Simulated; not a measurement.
Results of a calculation; reference values are marked as such.
All-electron atom: Pa in [Rn] 5f(up 1, down 1) 6d(up 0.5, down 0.5) 7s(up 1, down 1) (fractional occupations, a model configuration).

Level of theory: scalar-relativistic Kohn-Sham, BLYP, spin-polarised, spherical densities, finite nucleus; Fermi nuclear charge, rms radius 5.6995 fm (a radial shooting solver on a logarithmic mesh with Libxc functionals).

Energy parts (eV):
part                       energy
total                  -739927.19
kinetic                 865260.22
electron-nucleus      -1868626.29
Hartree                 276056.05
exchange-correlation    -12617.18

Orbitals (lengths in bohr, moments of r in powers of bohr; <r^-3> diverges for s and p1/2; r(90%) holds 90 % of the orbital's charge):
orbital,occ.,eigenvalue (eV),r(90%),<r^4>,<r^-3>,<r>
1s,2,-112897.8,0.0257,2.077e-07,-,0.01388
2s,2,-21023.40,0.0910,0.00002860,-,0.05827
2p,6,-17543.61,0.0885,0.00002573,45350,0.05412
3s,2,-5287.370,0.221,0.001010,-,0.1503
3p,6,-4318.058,0.231,0.001194,10950,0.1543
3d,10,-3459.678,0.217,0.0009207,1230,0.1402
4s,2,-1336.556,0.466,0.02056,-,0.3260
4p,6,-1019.595,0.506,0.02841,2861,0.3506
4d,10,-694.7586,0.539,0.03593,291.9,0.3643
4f,14,-348.6330,0.562,0.04254,64.74,0.3622
5s,2,-294.0008,0.963,0.3793,-,0.6821
5p,6,-196.6542,1.09,0.6263,665.5,0.7679
5d,10,-92.8393,1.32,1.325,54.69,0.9068
5f,2,-2.1299,2.70,33.74,4.617,1.620
6s,2,-45.4077,2.14,9.308,-,1.509
6p,6,-22.1856,2.70,23.14,106.1,1.865
6d,1,-2.2020,5.34,372.6,3.385,3.358
7s,2,-4.0120,6.09,592.4,-,4.146

The highest occupied level is 5f at -2.130 eV. The density falls to 0.001 e/bohr^3 at r = 5.42 bohr. Summed over all electrons, <r^2> = 107.5 bohr^2, which gives a Langevin (diamagnetic) susceptibility term of -85.2 x 10^-6 cm^3/mol.

Run time: the calculation behind this needed 0.46 s (wall time) on one thread (processor not recorded).
